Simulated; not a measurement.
Geometry (Å), basis def2-TZVPD:
```xyz
2

Zr     0.00000     0.00000    -0.04472
H      0.00000     0.00000     1.78886
```

Output of a run of the program:

```
Functional definition: r2SCAN0
integrals: 0.01 GiB planned
444 factors; integrals over basis functions are off by at most 1.2e-3 eV
mean field: 0.18 GiB planned
mean field evaluation 1: about -1290.4774 eV, gradient 1.1e1 eV
mean field evaluation 2: about -1290.7276 eV, gradient 1.1e1 eV
mean field evaluation 4: about -1291.4712 eV, gradient 6.6e-1 eV
mean field evaluation 8: about -1291.4885 eV, gradient 4.0e-1 eV
mean field evaluation 16: about -1291.9617 eV, gradient 6.0e-5 eV
mean field evaluation 32: about -1292.0589 eV, gradient 9.2e-1 eV
mean field evaluation 64: about -1292.0712 eV, gradient 7.6e-1 eV
mean field -1292.08635373 eV, -47.4832976919 hartree, gradient 1.6e-5 eV, S^2 1.583515; 9 other end points of the search recorded, 0 dependent functions left out
the calculation of the forces begins
reference -1292.08637343 eV, -47.4832984160 hartree; 7, 6 occupied and 42, 43 virtual orbitals, 444 factors
Total energy: -1292.08637343 eV, -47.4832984160 hartree
Atom 0 at    -0.000000    -0.000000    -0.044721 Å, force    -0.000003    -0.000000     0.011969 eV/Å
Atom 1 at     0.000000     0.000000     1.788858 Å, force     0.000003     0.000000    -0.011969 eV/Å
Dipole moment:     0.042700    -0.000000    -0.496023 e Å
```

Q: Write an input that produces this run.

A: This is not unique; one that fits is 
Input:
```yaml
crystal:
  periodic: [false, false, false]
  atoms:
    - {symbol: Zr, position_ang: [-0.00000000, -0.00000000, -0.04472145]}
    - {symbol: H, position_ang: [0.00000000, 0.00000000, 1.78885793]}
basis:
  gaussian:
    orbitals: def2-TZVPD
hamiltonian:
  xc: {name: r2SCAN0}
magnetization: {spin_polarized: true, initial_magnetization: 1}
output: {forces: true}
```

The spin state was set by rule; other spins were not relaxed.

The determinant is spin-contaminated: <S^2> is 1.58 against 0.75 for a pure state. It also breaks the molecule's axial symmetry: the dipole component of 0.0427 e Å across the bond is an artefact of this solution, not a property of ZrH.
